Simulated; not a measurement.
Results of a calculation; reference values are marked as such.
All-electron atom: K V in [Ne] 3s2 3p3.

Code: a radial shooting solver on a logarithmic mesh with Libxc functionals. Model: scalar-relativistic Kohn-Sham, exchange-only PBE, spin-polarised, spherical densities, finite nucleus; open shells are filled with parallel spins first; Fermi nuclear charge, rms radius 3.4349 fm.

Energy parts (eV):
part                  energy
total             -16225.619
kinetic            16341.273
electron-nucleus  -37743.092
Hartree             6022.758
exchange            -846.557

Orbitals (lengths in bohr, moments of r in powers of bohr):
| orbital | occ. | eigenvalue (eV) | <r> | <1/r> |
|---|---|---|---|---|
| 1s up | 1 | -3587.915 | 0.08105 | 18.72 |
| 1s down | 1 | -3586.977 | 0.08103 | 18.72 |
| 2s up | 1 | -415.4584 | 0.3871 | 3.806 |
| 2s down | 1 | -414.5484 | 0.3867 | 3.806 |
| 2p up | 3 | -342.7815 | 0.3495 | 3.711 |
| 2p down | 3 | -341.5188 | 0.3492 | 3.711 |
| 3s up | 1 | -90.5609 | 1.167 | 1.198 |
| 3s down | 1 | -84.4340 | 1.179 | 1.191 |
| 3p up | 3 | -72.4505 | 1.237 | 1.100 |
| 3p down | 0 | -66.5872 | 1.260 | 1.086 |

The highest occupied level is 3p up at -72.450 eV. Spin moment in Bohr magnetons: 3. Summed over all electrons, <r^2> = 9.748 bohr^2, which gives a Langevin (diamagnetic) susceptibility term of -7.72 x 10^-6 cm^3/mol.

Run on one thread of a shared host, so times are rough (Arm Neoverse N1): 0.16 s of CPU time, 0.16 s wall, 19 iterations on 2189 mesh points.
